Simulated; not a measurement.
A correction line for MP2/def2-SVP: atomisation energy

The atomisation energy (no zero-point term) in kJ/mol of 6 Si-containing radicals: x at MP2/def2-SVP, y at CCSD(T)/CBS estimate. Shapes, held fixed at every level: PBE0-D4/def2-TZVP. Flexible molecules stand in one conformer, not always the lowest. Programs: an electronic-structure code.

| molecule | x (kJ/mol) | y (kJ/mol) |
| --- | --- | --- |
| SiH(NH2)(SiH3) | 2423 | 2664 |
| SiH(CH3)(NH2) | 2836 | 3043 |
| Si3H7O (SMILES [SiH3]O[SiH][SiH3]) | 3129 | 3408 |
| C2H6FSi (SMILES [CH2]C[SiH2]F) | 3479 | 3658 |
| Si(CH3)(NH2)2 | 3581 | ? |
| C2H8NSi (SMILES CC[SiH]N) | 4025 | 4264 |

Fit y = c + s·x to the known rows and predict y for Si(CH3)(NH2)2.


1. Means of the 5 rows: x = 3178.40, y = 3407.4.
2. Σ(Δx)² = 1497399, Σ(Δx·Δy) = 1486833, so the slope is 1486833/1497399 = 0.99294.
3. Intercept: 3407.4 − (0.99294) × 3178.40 = 251.4. The largest residual of the fit is 50.
4. Si(CH3)(NH2)2: 251.4 + 0.99294 × 3581 = 3807 kJ/mol.

CCSD(T)/CBS estimate gives 3868 kJ/mol, so the prediction is off by -61 kJ/mol, about the largest residual. Uncorrected, MP2/def2-SVP misses Si(CH3)(NH2)2 by -287 kJ/mol, and the other rows by 229 on average. The line removes about 80 % of this miss. Left out in turn, the other rows are missed by 45 kJ/mol on average. Open shells run unrestricted. The CBS estimate extrapolates MP2 from def2-TZVPP and def2-QZVPP and adds CCSD(T) − MP2 in the triple-zeta set, cores frozen.

Time and hardware: 18 timed runs behind this (inputs of 9 to 12 atoms) took 3.8 s to 16 min of wall time each (median 19 s), on 2 to 4 threads of various AMD EPYC, Arm Neoverse and Intel Xeon processors (where recorded), plus one NVIDIA H100 GPU for 2 of the runs. Some hosts and some GPUs were shared, and the program was a development build.
